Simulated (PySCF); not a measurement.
Predicted microwave data (PBE0/pcSseg-1 in PySCF (dipole) on a GFN2-xTB geometry, gas phase) for one isomer of C5H5NS:

| Quantity | Value |
| --- | --- |
| Rotational constants | A = 7135, B = 1508, C = 1245 MHz |
| Dipole components | \|μa\| = 1.59 D, \|μb\| = 1.74 D, \|μc\| = 0.00 D |
| Inertial defect | 0.00 u·Å² |
| κ | -0.91 |

Question: Which structure is it? (One computed conformer of each.)
A. `[H]/[N:1]=[CH:2]\[c:3]1[cH:4][cH:5][cH:6][s:7]1` with N1–C2–C3–C4 0°
B. `[CH2:1]=[N:2][c:3]1[cH:4][cH:5][cH:6][s:7]1` with C1–N2–C3–C4 180°
C. `[CH2:1]=[CH:2][c:3]1[cH:4][n:5][s:6][cH:7]1` with C1–C2–C3–C4 0°

Answer: C. It is C=Cc1cnsc1, a near-prolate asymmetric top, point group Cs. The candidates at the same level (rigid rotor, commonest isotopes):

```
         SMILES  A (MHz)  B (MHz)  C (MHz)  μa (D)  μb (D)  μc (D)  Δ (u·Å²)  point group                        rotor
     C=Nc1cccs1     5025     1994     1427    0.48    0.76    0.00      0.00           Cs               asymmetric top
     C=Cc1cnsc1     7135     1508     1245    1.59    1.74    0.00      0.00           Cs  near-prolate asymmetric top
[H]/N=C\c1cccs1     5007     1804     1326    2.87    1.15    0.00      0.00           Cs               asymmetric top
```

`C=Nc1cccs1` has B 32 % too high; `[H]/N=C\c1cccs1` has A 30 % too low. In the right answer the mirror of this Cs structure is the ab plane, so μc vanishes by symmetry. No structure here is proved a minimum.

Timing: 3 timed runs behind this (PBE0/pcSseg-1 NMR shielding; inputs of 12 atoms) took 15 to 27 s of wall time each, on one thread (processor not recorded).
